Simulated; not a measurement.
The americium ion Am38+, 57 electrons, occupied as [Kr] 4d10 4f11. Calculated with a radial shooting solver on a logarithmic mesh with Libxc functionals: Dirac Kohn-Sham, BLYP, spin-unpolarised, spherical densities, finite nucleus; open shells fill j = l - 1/2 first; Fermi nuclear charge, rms radius 5.9048 fm.

Spin-orbit splittings of the eigenvalues, e(l+1/2) - e(l-1/2), with zeta = 2 splitting/(2l+1) and mean radii in bohr:

shell,occ.,splitting (eV),zeta (eV),<r> j=l-1/2,<r> j=l+1/2
2p,6,4500,3000,0.04331,0.05395
3p,6,1051,701.0,0.1310,0.1499
3d,10,210.1,84.04,0.1290,0.1345
4p,6,295.0,196.6,0.2945,0.3281
4d,10,55.69,22.28,0.3200,0.3294
4f,11,15.89,4.540,0.3071,0.3114

The calculation behind this needed 0.13 s (wall time) on one thread (processor not recorded).
